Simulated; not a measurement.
The numbers below are computed, except where a source is named.
Ionisation ladder of sulfur, from S I to S XIII. Each ion is in the ground configuration listed by NIST, and IE = E(next ion) - E(this ion). Code: a radial shooting solver on a logarithmic mesh with Libxc functionals. Model: scalar-relativistic Kohn-Sham, PBE, spin-polarised, spherical densities, point nucleus; open shells are filled with parallel spins first.

species,configuration,E (hartree),"IE, Delta-SCF (eV)",-e(HOMO) (eV),HOMO,"IE, NIST (eV)",kind,error (eV)
S I,[Ne] 3s2 3p4,-399.07715,10.230,5.977,3p down,10.360,exp.,-0.130
S II,[Ne] 3s2 3p3,-398.70121,23.369,17.909,3p up,23.338,exp.,+0.031
S III,[Ne] 3s2 3p2,-397.84241,34.937,29.006,3p up,34.86,semi-emp.,+0.077
S IV,[Ne] 3s2 3p1,-396.55850,47.205,40.992,3p up,47.22,semi-emp.,-0.017
S V,[Ne] 3s2,-394.82374,72.559,65.927,3s,72.595,exp.,-0.036
S VI,[Ne] 3s1,-392.15726,88.800,81.859,3s up,88.053,exp.,+0.748
S VII,[Ne],-388.89390,281.46,258.16,2p,280.95,exp.,+0.5
S VIII,[He] 2s2 2p5,-378.55042,329.37,305.15,2p down,328.79,exp.,+0.6
S IX,[He] 2s2 2p4,-366.44619,378.62,353.88,2p down,379.8,semi-emp.,-1.2
S X,[He] 2s2 2p3,-352.53202,449.21,421.34,2p up,447.7,semi-emp.,+1.5
S XI,[He] 2s2 2p2,-336.02369,506.11,477.45,2p up,504.6,semi-emp.,+1.6
S XII,[He] 2s2 2p1,-317.42437,563.97,535.01,2p up,564.41,semi-emp.,-0.4
S XIII,[He] 2s2,-296.69892,649.45,626.67,2s,652.0,semi-emp.,-2.5

Reference values: NIST Atomic Spectra Database (exp. = measured, semi-emp. = semi-empirical, theory = theoretical value adopted there). Errors are taken from the NIST values before rounding. The ionisation energy per charge of the ion left behind rises most, in proportion, at S VII ([Ne]), from 14.800 to 40.209 eV. Against the entries that are not theoretical the mean signed error is 0.0 % and the largest -1.3 %. Open shells are spherical and high-spin; term and fine-structure splittings are not resolved.

Cost: 14 timed runs behind this needed 0.03 to 2.4 s of wall time each (median 0.06 s), on one thread (processor not recorded).
